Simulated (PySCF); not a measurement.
BF3 (SMILES FB(F)F), singlet, at a GFN2-xTB geometry, with bond 3-1 at 2.4 times its length.

PySCF was given this input:
```python
from pyscf import gto, scf, mcscf
import numpy

mol = gto.M(
    atom='''
B    -0.000000    0.000000   -0.000000
F    -0.006598    1.300362   -0.000881
F     2.710661   -1.546717    0.007804
F    -1.122844   -0.655897   -0.002371
''',
    basis='cc-pvdz',
    charge=0,
    spin=0,
    verbose=4,
)

mf = scf.RHF(mol)
mf.kernel()
mc = mcscf.CASSCF(mf, 7, 8)
mc.fix_spin_(ss=0.0)
mc.kernel()
occ = numpy.linalg.eigvalsh(mc.fcisolver.make_rdm1(mc.ci, mc.ncas, mc.nelecas))[::-1]
ss = mc.fcisolver.spin_square(mc.ci, mc.ncas, mc.nelecas)[0]
print('natural occupations', occ.round(4), ' <S^2>', round(ss, 4))
```

Problem. Estimate the SCF-reference HOMO-LUMO gap that CASSCF(8,7)/cc-pVDZ in PySCF returns for this input.

Solution. 7.59 eV

Problem. What is the computed SCF-reference HOMO energy (CASSCF(8,7)/cc-pVDZ)?

Solution. -10.32 eV

Problem. Give the natural occupations of the active orbitals at the level CASSCF(8,7)/cc-pVDZ.

Solution. 2.00, 1.99, 1.99, 1.33, 0.67, 0.01, 0.01
